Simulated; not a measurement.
fac-MoCl3(NCMe)3 (C₆H₉Cl₃MoN₃), relaxed as a quartet with UKS PBE-D4/def2-SVP, starting from the GFN2-xTB geometry. Force threshold 0.03 eV/Å.

In the def2 sets Mo takes a core potential; there is no spin–orbit coupling. Another isomer (quartet) lies 0.20 eV lower at PBE0-D4/def2-TZVP; other spin states weren't run for this one.

Start:

```tsv
atom	x (Å)	y (Å)	z (Å)
C1	0.790	-0.752	-2.460
C2	0.711	-1.099	-3.848
C3	-0.238	2.621	0.583
C4	-0.818	3.928	0.682
C5	-0.976	-1.834	1.702
C6	-1.913	-2.708	2.344
Cl7	1.815	0.405	2.783
Cl8	2.571	-2.068	0.550
Cl9	3.119	1.201	-0.271
Mo10	1.307	-0.077	0.531
N11	0.862	-0.475	-1.335
N12	0.240	1.566	0.507
N13	-0.209	-1.132	1.185
H14	1.028	-2.134	-3.984
H15	1.368	-0.448	-4.426
H16	-0.313	-0.987	-4.209
H17	-0.243	4.630	0.078
H18	-0.800	4.256	1.722
H19	-1.850	3.912	0.329
H20	-2.032	-2.414	3.387
H21	-1.541	-3.732	2.304
H22	-2.881	-2.658	1.844
```

| step | energy (eV) | largest force component (eV/Å) | SCF passes |
| --- | --- | --- | --- |
| 1 | -50219.1814 | 1.554 | 25 |
| 2 | -50219.6154 | 0.971 | 29 |
| 3 | -50219.6787 | 0.375 | 25 |
| 4 | -50219.6866 | 0.149 | 24 |
| 5 | -50219.6895 | 0.007 | 25 |

Force components are those of the run's own axes.

End:

Cartesian coordinates in Å:
```
C 0.818 -0.773 -2.518
C 0.676 -1.109 -3.920
C -0.235 2.685 0.600
C -0.874 3.984 0.671
C -0.991 -1.883 1.750
C -1.986 -2.743 2.360
Cl 1.929 0.413 2.881
Cl 2.703 -2.127 0.592
Cl 3.260 1.229 -0.258
Mo 1.486 -0.090 0.605
N 0.978 -0.510 -1.386
N 0.318 1.652 0.564
N -0.155 -1.205 1.285
H 0.985 -2.160 -4.093
H 1.323 -0.450 -4.536
H -0.374 -0.988 -4.256
H -0.313 4.719 0.059
H -0.889 4.343 1.721
H -1.918 3.937 0.299
H -2.133 -2.462 3.423
H -1.649 -3.799 2.322
H -2.959 -2.663 1.835
```

By distances, no bond broke or formed. The bond that changes most is Mo10–N11, from 1.96 to 2.10 Å (atoms count from 1).

No frequencies were taken in this run, so the end may be a saddle point.

Run time 17 s (2 threads of AMD EPYC 7R13 on a shared host and a share (18 GiB) of an NVIDIA H100 80GB HBM3), peak host memory 0.91 GiB.
